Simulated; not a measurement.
Input (wB97X-V/def2-TZVP):

Input:
```yaml
crystal:
  periodic: [false, false, false]
  atoms:
    - {symbol: Hf, position_ang: [0.28608069, 0.20739972, -0.15815526]}
    - {symbol: O, position_ang: [-0.86987354, 1.27221407, -0.92475992]}
    - {symbol: Cl, position_ang: [-0.80228361, -1.47708780, 1.10501517]}
basis:
  gaussian:
    orbitals: def2-TZVP
hamiltonian:
  xc: {name: wB97X-V}
magnetization: {spin_polarized: true, initial_magnetization: 1}
relax: {f_tol: 0.003, max_steps: 100}
```

End of the output:

```
relax step   5: F+E_penalty+E_count = -15876.08220922 eV  Δ(F+E_penalty+E_count) = -5.400e-5 eV  max|allowed force component| = 6.429e-4 eV/Å  Δτ_max = 0.0022 Å  (53 SCF iters, accepted)
integrals: 0.06 GiB planned
772 factors; their error is unknown
integrals: 0.09 GiB planned
178 factors; integrals over basis functions are off by at most 6.2e-6 eV
mean field: 0.66 GiB planned
mean field evaluation 96: about -15875.9585 eV, gradient 2.0e0 eV
mean field -15876.08220922 eV, -583.4352599936 hartree, gradient 2.3e-5 eV, S^2 0.751189; 4 other end points of the search recorded, 0 dependent functions left out
the calculation of the forces begins
reference -15876.08221025 eV, -583.4352600316 hartree; 19, 18 occupied and 89, 90 virtual orbitals, 772 factors
Total energy: -15876.08221025 eV, -583.4352600316 hartree
Atom 0 at     0.263912     0.206458    -0.157076 Å, force     0.000298     0.000643    -0.000480 eV/Å
Atom 1 at    -0.857244     1.281490    -0.931830 Å, force     0.000065    -0.000067     0.000048 eV/Å
Atom 2 at    -0.792745    -1.485422     1.111007 Å, force    -0.000363    -0.000576     0.000432 eV/Å
Dipole moment:     0.929043    -0.077328     0.041059 e Å
```

The spin state was set by rule; other spins were not relaxed.
